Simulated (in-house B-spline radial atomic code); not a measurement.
**The neptunium ion Np⁴⁺: [Rn] 5f3**

Method: Dirac-Kohn-Sham HSE06, spherical fractional occupations, exact exchange averaged over the configuration, Fermi nucleus of rms radius 5.74355 fm. Calculated with a radial B-spline atomic code at the basis-set limit.

Screening seen three ways: the hydrogenic charge with the same mean radius, Z_r = [3n² - l(l+1)]/(2<r>), the one with the same energy, Z_e = n√(-2ε), and Slater's rules. Values are occupation-weighted means over j. An effective charge above Z reflects the relativistic contraction of the inner shells.

```tsv
shell	electrons	ε (eV)	<r> (bohr)	Z_r	Z_e	Slater
1s	2	-118980	0.01344	111.59	93.51	92.70
2s	2	-22393	0.05561	107.89	81.14	88.85
2p	6	-18919	0.05186	96.41	74.58	88.85
3s	2	-5724.9	0.1448	93.23	61.54	81.75
3p	6	-4742.2	0.1483	84.27	56.01	81.75
3d	10	-3745.5	0.1365	76.92	49.78	71.85
4s	2	-1510	0.3145	76.32	42.14	65.25
4p	6	-1182.6	0.3368	68.29	37.29	65.25
4d	10	-812.06	0.3518	59.69	30.90	53.85
4f	14	-443.38	0.3477	51.78	22.83	42.45
5s	2	-371.74	0.6545	57.29	26.14	35.35
5p	6	-267.75	0.7313	49.91	22.18	35.35
5d	10	-146.65	0.8603	40.10	16.42	21.85
6s	2	-88.986	1.419	38.06	15.34	12.70
6p	6	-61.652	1.686	31.44	12.77	12.70
5f	3	-42.779	1.273	24.75	8.87	14.30
```

The least bound orbital is 5f7/2 at -42.32 eV, while the most diffuse is 6p3/2 (<r> = 1.75 bohr against 1.283 bohr): energy order and size order differ.

Spin-orbit splittings of the orbital energies (j = l + 1/2 above j = l - 1/2 when positive): 2p 4039 eV, 3p 935.8 eV, 3d 188.4 eV, 4p 246.1 eV, 4d 45.2 eV, 4f 11.85 eV, 5p 58.96 eV, 5d 8.884 eV, 6p 10.84 eV, 5f 1.074 eV.

For the 1s electron the small component carries 13.1 % of the norm, the zero-frequency Breit interaction raises the level by 531 eV, self-energy by 366.1 eV, and vacuum polarisation lowers it by 92.8 eV.

Timing: the calculation behind this took 13 s on one thread (processor not recorded).
